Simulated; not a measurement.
CH₈InNO₃, SMILES `C[NH2+][In-]([OH])([OH])[OH]`. Charge 0, multiplicity 1. In takes the def2 core potential.

Z-matrix (Å, degrees):
```
C
N 1 1.469
H 1 1.090 2 108.9
H 1 1.089 2 109.1 3 -116.9
H 1 1.093 2 112.3 3 120.9
In 2 2.294 1 115.3 3 64.4
H 2 1.015 1 111.4 3 -175.7
H 2 1.015 1 110.9 3 -56.6
O 6 2.005 2 94.8 1 135.6
O 6 2.003 2 98.7 1 16.3
O 6 2.002 2 96.5 1 -104.5
H 9 0.959 6 112.6 2 120.0
H 10 0.959 6 111.8 2 118.7
H 11 0.959 6 112.5 2 122.2
```

Question: What are the harmonic wavenumbers in cm⁻¹ at PBE0-D4/def2-TZVP (finite differences of forces, unscaled)? (An estimate is asked.)

Answer: The calculation gave: 23, 53, 74, 110, 111, 150, 184, 187, 222, 229, 249, 348, 562, 580, 583, 593, 780, 793, 797, 1000, 1015, 1062, 1217, 1340, 1461, 1492, 1506, 1652, 3060, 3143, 3167, 3508, 3583, 3898, 3900, 3900.

Question: Is this a minimum?

Answer: Yes, all 36 modes are real.

Question: Give the ideal-gas thermochemistry at 298.15 K and 1 bar (rigid rotor, harmonic oscillator; point group C1, symmetry number 1).

Answer: Zero-point energy 278.3 kJ/mol; H(298) − E = 311.1 kJ/mol; entropy 455.1 J/(mol·K), of which translation 174.7, rotation 119.1, vibration 161.2; G(298) − E = 175.5 kJ/mol. Modes under 100 cm⁻¹ are hindered rotations or soft bends, so the harmonic entropy is rough.

Question: And at 400, 500, 600, 800 and 1000 K?

Answer: 
```csv
T (K),H − E (kJ/mol),S (J/mol/K),G − E (kJ/mol)
400,328.6,505.4,126.5
500,347.9,548.3,73.7
600,368.7,586.2,17.0
800,414.1,651.3,-107.0
1000,463.2,706.0,-242.9
```

Question: Rotational constants (cm⁻¹)?

Answer: 0.07869, 0.05085, 0.05073.

Wall-clock times of runs on this molecule (14 atoms): PBE0-D4/def2-TZVP relaxation, 4.9 min; PBE0-D4/def2-TZVP vibrational analysis, 7.3 min. They ran on 4 threads of Arm Neoverse V1. The hosts were shared with other jobs. The program was a development build.
